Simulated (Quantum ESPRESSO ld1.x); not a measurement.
Values are calculated unless marked as measured or tabulated.
All-electron atom: Fm67+ in [Ar] 3d10 4s2 4p3. Code: ld1.x of Quantum ESPRESSO 7.5. Model: Dirac Kohn-Sham, PBEsol, spin-unpolarised, spherical densities, point nucleus; open shells are shared between the two j in proportion to 2j + 1.

Normalised radial functions P(r) = r R(r) (large component), r in bohr:

| r | 3s1/2 | 3p3/2 | 3d5/2 |
|---|---|---|---|
| 0.0008046 | 0.6544 | 0.0109 | 0.0000 |
| 0.001023 | 0.7488 | 0.0169 | 0.0001 |
| 0.00129 | 0.8461 | 0.0257 | 0.0002 |
| 0.00164 | 0.9499 | 0.0395 | 0.0004 |
| 0.002068 | 1.0479 | 0.0595 | 0.0007 |
| 0.002629 | 1.1382 | 0.0904 | 0.0014 |
| 0.003315 | 1.2028 | 0.1344 | 0.0026 |
| 0.004215 | 1.2287 | 0.2006 | 0.0051 |
| 0.005358 | 1.1901 | 0.2956 | 0.0099 |
| 0.006757 | 1.0658 | 0.4234 | 0.0186 |
| 0.00859 | 0.8201 | 0.6013 | 0.0353 |
| 0.01083 | 0.4499 | 0.8225 | 0.0646 |
| 0.01377 | -0.0706 | 1.0978 | 0.1184 |
| 0.01737 | -0.6706 | 1.3872 | 0.2077 |
| 0.02208 | -1.2952 | 1.6577 | 0.3605 |
| 0.02784 | -1.7449 | 1.8034 | 0.5926 |
| 0.0354 | -1.8353 | 1.7072 | 0.9459 |
| 0.045 | -1.3472 | 1.2277 | 1.4233 |
| 0.05675 | -0.2811 | 0.3422 | 1.9709 |
| 0.07214 | 1.2027 | -0.9007 | 2.5249 |
| 0.09098 | 2.5071 | -2.1005 | 2.8852 |
| 0.1157 | 3.1393 | -2.8735 | 2.8912 |
| 0.1459 | 2.8185 | -2.8498 | 2.4628 |
| 0.1854 | 1.8376 | -2.1082 | 1.6924 |
| 0.2338 | 0.8686 | -1.1583 | 0.9147 |
| 0.2973 | 0.2653 | -0.4285 | 0.3479 |
| 0.3779 | 0.0486 | -0.0993 | 0.0864 |
| 0.4766 | 0.0051 | -0.0139 | 0.0134 |
| 0.6058 | 0.0002 | -0.0009 | 0.0010 |
| 0.764 | 0.0000 | 0.0000 | 0.0000 |

3s1/2: eigenvalue -11222.4 eV, 2 radial nodes at r = 0.0134, 0.0596 bohr, <r> = 0.127 bohr, 90 % of the charge inside 0.188 bohr. 3p3/2: eigenvalue -9388.1 eV, 1 radial node at r = 0.0609 bohr, <r> = 0.138 bohr, 90 % of the charge inside 0.206 bohr. 3d5/2: eigenvalue -8534.7 eV, 0 radial nodes, <r> = 0.123 bohr, 90 % of the charge inside 0.189 bohr.

The run behind this took 0.6 s of wall time on one thread (processor not recorded).
